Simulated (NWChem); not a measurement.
|  | SMILES | formula | geometry optimised at |
|---|---|---|---|
| A | FB(F)C#C | C2HBF2 | PBE0/def2-SVP |
| B | [GeH][CH3] | CH4Ge, singlet | PBE-D3(BJ)/def2-SVP |
| C | O1[SiH2]O[SiH]1C | CH6O2Si2 | PBE-D3(BJ)/def2-SVP |
| D | F/C(Br)=C\Cl | C2HBrClF | PBE-D3(BJ)/def2-SVP |

### Question
Rank by vertical ionisation energy (ΔSCF), lowest first, as NWChem gives it at PBE/def2-SVP. Flexible species stand in one conformer each, which need not be the lowest.

### Answer
B (8.66 eV), D (9.07 eV), C (9.70 eV), A (11.35 eV)
